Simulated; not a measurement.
Reactions of `CC1(C)CC1`.

Program: an electronic-structure code. Geometries: PBE0-D4/def2-TZVP. ΔE: electronic, gas phase. CBS: MP2 limit from def2 TZ/QZ plus the TZ coupled-cluster correction, frozen cores. This one scheme is used for every species. Functionals use def2-TZVPP. B3LYP here is the variant with VWN-RPA as its local correlation; programs differ in this. def2 core potentials past Kr. For Cd, I outer-core shells are correlated without core-valence functions, which leaves a few kJ/mol of doubt a bond. Scalar relativity is left out up to krypton. One conformer a species, not always the lowest.

```json
{"reaction": "`CC1(C)CC1` + HI → `CC1(I)CC1` + CH₄", "B2PLYP (kJ/mol)": "0", "B3LYP-D4 (kJ/mol)": "-1", "CCSD(T)/CBS(def2) (kJ/mol)": "-3"}
{"reaction": "`CC1(C)CC1` + `C[O][Zn][Cl]` → `CC[O][Zn][Cl]` + `CC1CC1`", "B2PLYP (kJ/mol)": "-6", "B3LYP-D4 (kJ/mol)": "-4", "CCSD(T)/CBS(def2) (kJ/mol)": "-3"}
{"reaction": "`CC1(C)CC1` + `O=C=N[SiH2]F` → `C[SiH](F)N=C=O` + `CC1CC1`", "B2PLYP (kJ/mol)": "-48", "B3LYP-D4 (kJ/mol)": "-48", "CCSD(T)/CBS(def2) (kJ/mol)": "-45"}
{"reaction": "`CC1(C)CC1` + `[OH][Cd][OH]` → `C[O][Cd][OH]` + `CC1CC1`", "B2PLYP (kJ/mol)": "69", "B3LYP-D4 (kJ/mol)": "67", "CCSD(T)/CBS(def2) (kJ/mol)": "80"}
{"reaction": "`CC1(C)CC1` + `[AlH2][SH]` → `C[S][AlH2]` + `CC1CC1`", "B2PLYP (kJ/mol)": "28", "B3LYP-D4 (kJ/mol)": "27", "CCSD(T)/CBS(def2) (kJ/mol)": "32"}
```

Largest T1 diagnostic: 0.017, for `C[O][Cd][OH]`.

Wall times of runs on species here (2 to 15 atoms): PBE0-D4/def2-TZVPP single point (13 runs), 0.25 to 20 s each; PBE0-D4/def2-TZVP vibrational analysis (12 runs), 1.7 s to 3.6 min each. They ran on 2 to 4 threads of various AMD EPYC and Arm Neoverse processors (where recorded). Some hosts were shared, and the program was a development build.
